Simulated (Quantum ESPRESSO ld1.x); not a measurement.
Input (ld1.x (Quantum ESPRESSO 7.5)):

```
 &input
    atom='Am',
    iswitch=1,
    rel=2,
    dft='SLA-NOC-B88-NOGC',
    config='[Ar] 3d7',
    rel_dist='energy',
    verbosity='high',
    lsmall=.true.,
    prefix='ld1',
    max_out_wfc=37,
    file_charge='ld1.rho',
 /
```

It prints, in part:

```
     Program LD1 v.7.5 starts

     --------------------------- All-electron run ----------------------------

     dirac relativistic calculation

     atomic number is 95.00
     dft =SLA-NOC-B88-NOGC   lsd =0 sic =0 latt =0  beta=0.20 tr2=1.0E-14
     Exchange-correlation= SLA-NOC-B88-NOGC
                           (   1   0   1   0   0   0   0)
     mesh =2145 r(mesh) =  99.29777 a.u. xmin = -8.00 dx = 0.00800
     1 Ry =  13.60569312 eV, c = 137.03599908

     n l j   nl                  e(Ry)          e(Ha)          e(eV)
     Spin orbit split results
     1 0 0.5 1S 1( 2.00)   -9592.378712048   -4796.189356024-130510.9610757
     2 0 0.5 2S 1( 2.00)   -2111.632877104   -1055.816438552 -28730.2289143
     2 1 0.5 2P 1( 2.00)   -2053.215406808   -1026.607703404 -27935.4187404
     2 1 1.5 2P 1( 4.00)   -1719.637856670    -859.818928335 -23396.8649605
     3 0 0.5 3S 1( 2.00)    -784.570297513    -392.285148757 -10674.6227014
     3 1 0.5 3P 1( 2.00)    -760.105961878    -380.052980939 -10341.7684583
     3 1 1.5 3P 1( 4.00)    -676.462031819    -338.231015910  -9203.7348143
     3 2 1.5 3D 1( 4.00)    -641.655482619    -320.827741309  -8730.1675872
     3 2 2.5 3D 1( 3.00)    -624.420457800    -312.210228900  -8495.6731285
     Averaged results
     1 0     1S 1( 2.00)   -9592.378712048   -4796.189356024-130510.9610757
     2 0     2S 1( 2.00)   -2111.632877104   -1055.816438552 -28730.2289143
     2 1     2P 1( 6.00)   -1830.830373383    -915.415186691 -24909.7162205
     3 0     3S 1( 2.00)    -784.570297513    -392.285148757 -10674.6227014
     3 1     3P 1( 6.00)    -704.343341839    -352.171670919  -9583.0793623
     3 2     3D 1( 7.00)    -631.314467727    -315.657233864  -8589.4709120

     final scf error:  3.3E-15 reached in  19 iterations

     Etot =  -50970.002337 Ry,  -25485.001168 Ha, -693482.210274 eV

     Ekin =   65793.892855 Ry,   32896.946427 Ha,  895171.515550 eV
     Encl = -122667.561509 Ry,  -61333.780755 Ha,-1668977.198043 eV
     Eh   =    6528.451581 Ry,    3264.225790 Ha,   88824.108773 eV
     Exc  =    -624.785263 Ry,    -312.392631 Ha,   -8500.636555 eV
```

Run on one thread of a shared host, so times are rough (Intel(R) Xeon(R) Processor @ 2.60GHz): 0.63 s of CPU time, 0.67 s wall, 19 iterations on 2145 mesh points.
